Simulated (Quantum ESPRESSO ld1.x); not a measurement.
Results of a calculation; reference values are marked as such.
Fr LVIII, configuration [Ar] 3d10 4s2 (the NIST ground configuration). Level of theory: non-relativistic Kohn-Sham, LDA (Slater exchange, VWN5 correlation), spin-unpolarised, spherical densities, point nucleus; relativity is left out, which matters for an element this heavy (ld1.x of Quantum ESPRESSO 7.5).

Radial electron density D(r) = 4 pi r^2 rho(r):

r (bohr),D(r) (e/bohr)
0.002142,18.87
0.002723,27.57
0.003462,39.20
0.004366,53.31
0.00555,70.24
0.007056,87.71
0.00897,102.6
0.0114,111.1
0.01438,111.3
0.01828,105.5
0.02324,101.8
0.02954,110.4
0.03756,132.4
0.04736,152.4
0.06021,151.7
0.07654,131.4
0.0973,121.2
0.1237,132.2
0.1573,126.4
0.1983,82.17
0.2521,34.42
0.3205,14.72
0.4074,7.103
0.5179,1.782
0.6532,0.1711
0.8303,0.004192

D(r) has 3 maxima, at r = 0.0129, 0.0530, 0.136 bohr, and minima at 0.0227, 0.0950 bohr, inside which lie 1.94, 11.63 electrons.

The calculation behind this took 1.1 s (wall time) on one thread (processor not recorded).
